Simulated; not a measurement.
Species: C$_{2}$H$_{11}$Si$_{3}$, charge 0, multiplicity 2. It need not be the lowest isomer of its formula. 
Coordinates optimised at B3LYP-D3(BJ)/def2-TZVP:
SMILES: [CH2][Si]([SiH3])(C)[SiH3]
```xyz
16

C      0.5683    -1.0277    -1.7899
Si     0.0019    -0.4458    -0.1435
C     -0.5844    -1.8836     0.9258
Si     1.7710     0.6967     0.9093
Si    -1.7323     1.1179    -0.4450
H      0.5562    -2.0719    -2.0833
H      0.9430    -0.3491    -2.5480
H      0.2226    -2.6020     1.0828
H     -0.9202    -1.5341     1.9034
H     -1.4168    -2.4049     0.4491
H      2.2708     1.7854     0.0329
H      2.8990    -0.2238     1.2030
H      1.3183     1.3004     2.1891
H     -2.1324     1.7154     0.8552
H     -1.2842     2.2128    -1.3413
H     -2.9279     0.4769    -1.0494
```
Charge 0, spin multiplicity 2.

Basis-set convergence of Hartree-Fock and MP2 correlation energies (hartree) with the program. Correlated levels leave the core frozen unless marked. UHF or UKS for open shells. Spin-orbit coupling is left out. No relativistic terms.

```
basis        functions       E(HF)  E(corr, MP2)
-----------  ---------  ----------  ------------
cc-pV(D+d)Z        152  -948.91937      -0.56815
cc-pV(T+d)Z        331         ___           ___
```

Question: Fill in the missing entries.

Answer: 
- cc-pV(T+d)Z, E(HF): -948.97978
- cc-pV(T+d)Z, E(corr, MP2): -0.70245
